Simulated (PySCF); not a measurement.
Ga2(mu-OMe)2(Cl)4 (C2H6Cl4Ga2O2), SMILES C[O][Ga]([Cl])[Cl].C[O][Ga]([Cl])[Cl] (of the two monomers; the molecule is their bridged dimer), neutral, multiplicity 1.

The structure is a stationary point at PBE0-D3(BJ)/def2-SVP. The isomer is the one that the SMILES or the coordinates give; other isomers of the formula were not compared. One conformer was computed; it need not be the lowest.

Computed with PySCF with TDA-PBE0/def2-SVP.

Vertical excitations. Isolated molecule, no solvent. State labels are in the subgroup C2h.

```json
[
 {"state": "S1", "symmetry": "Bu", "energy (eV)": "6.63", "λ (nm)": "187", "f": "0.009", "main pairs": "HOMO→LUMO 91 %"},
 {"state": "S2", "symmetry": "Bg", "energy (eV)": "6.67", "λ (nm)": "186", "f": "0.000", "main pairs": "HOMO−1→LUMO 91 %"},
 {"state": "S3", "symmetry": "Au", "energy (eV)": "6.78", "λ (nm)": "183", "f": "0.007", "main pairs": "HOMO−2→LUMO 88 %"},
 {"state": "S4", "symmetry": "Ag", "energy (eV)": "6.79", "λ (nm)": "183", "f": "0.000", "main pairs": "HOMO−3→LUMO 90 %"},
 {"state": "S5", "symmetry": "Bg", "energy (eV)": "6.94", "λ (nm)": "179", "f": "0.000", "main pairs": "HOMO−5→LUMO 94 %"},
 {"state": "S6", "symmetry": "Au", "energy (eV)": "6.96", "λ (nm)": "178", "f": "0.119", "main pairs": "HOMO−4→LUMO 89 %"},
 {"state": "T1", "symmetry": "Bu", "energy (eV)": "6.27", "λ (nm)": "198", "f": "0", "main pairs": "HOMO→LUMO 82 %, HOMO−1→LUMO+1 16 %"},
 {"state": "T2", "symmetry": "Bg", "energy (eV)": "6.28", "λ (nm)": "198", "f": "0", "main pairs": "HOMO−1→LUMO 82 %, HOMO→LUMO+1 15 %"}
]
```
Triplets are in the Tamm–Dancoff approximation.
